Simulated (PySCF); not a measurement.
A side-by-side comparison of computed properties.

First species: [W(CCH)(CO)5]-, C7HO5W (charge -1 and singlet state).
Bonds: W1–C2, W1–C5, W1–C7, W1–C9, W1–C11, W1–C13, C2–C3, C5–O6, C7–O8, C9–O10, C11–O12, C13–O14. Hydrogens: H4 on C3.

Second species: phosphorous acid, H3O3P.
InChI=1S/H3O3P/c1-4(2)3/h1-3H

Levels: PBE0/def2-SVPD for HOMO energy, LUMO energy, HOMO–LUMO gap and static isotropic polarisability; TDDFT PBE0/def2-SVPD for lowest singlet excitation; TDA PBE0/def2-SVPD for lowest triplet excitation (Tamm–Dancoff); PBE0-D3(BJ)/def2-SVP for rotational constant A and rotational constant C. Geometries: PBE0-D3(BJ)/def2-SVP. Each structure is a single optimised conformer of the isolated species (atoms past krypton carry core potentials, spin–orbit coupling is left out). Electronic properties by PySCF.

Dipoles, sizes and rotational constants follow the conformer. The torsions of the flexible species, by atom-mapped SMILES:
- `[OH:1][P:2]([OH:3])[OH:4]`: H–O1–P2–O3 92°, H–O3–P2–O1 -163°, H–O4–P2–O1 103°

**Question.** Which has the higher T1 energy?

**Answer.** The second: 5.08 eV against 2.79 eV, a difference of 2.29 eV.

**Question.** Which of the two has the higher LUMO energy, and by how much?

**Answer.** The first: 2.20 eV against 0.27 eV, a difference of 1.93 eV.

**Question.** Which has the higher HOMO–LUMO gap?

**Answer.** The second: 7.50 eV against 4.36 eV, a difference of 3.14 eV.

**Question.** Which of the two has the higher static isotropic polarisability, and by how much?

**Answer.** The first: 167.6 au against 40.2 au, a difference of 127.4 au.

**Question.** Which of the two has the higher rotational constant C, and by how much?

**Answer.** The second: 4.502 GHz against 0.586 GHz, a difference of 3.916 GHz.

**Question.** Which has the higher S1 energy?

**Answer.** The second: 6.39 eV against 3.05 eV, a difference of 3.34 eV.

**Question.** Which of the two has the higher HOMO energy, and by how much?

**Answer.** The first: -2.16 eV against -7.23 eV, a difference of 5.07 eV.

**Question.** Which has the higher rotational constant A?

**Answer.** The second: 7.431 GHz against 0.587 GHz, a difference of 6.844 GHz.

On the first: The principal polarisabilities are 162.8, 162.9 and 177.0 au; their mean is the isotropic value. In wavenumbers S1 is 24600 cm⁻¹ (1 eV = 8065.54 cm⁻¹). Atoms past krypton carry effective core potentials; spin–orbit coupling is left out.

On the second: No computed singlet falls in the visible range (750 to 380 nm, 1.65 to 3.26 eV); S1 lies 3.13 eV above its blue end. The principal polarisabilities are 35.2, 42.5 and 42.9 au; their mean is the isotropic value.

Wall times with 7 to 14 atoms in the input: TDDFT PBE0/def2-SVPD (2 runs), 7.5 s to 4.2 min each; PBE0-D3(BJ)/def2-SVP geometry optimisation (2 runs), 8.5 s to 9.3 min each. They ran on one thread of Arm Neoverse N1 or Intel Xeon 6975P-C. The times give a sense of scale, and aren't a controlled comparison. The hosts were shared with other jobs.
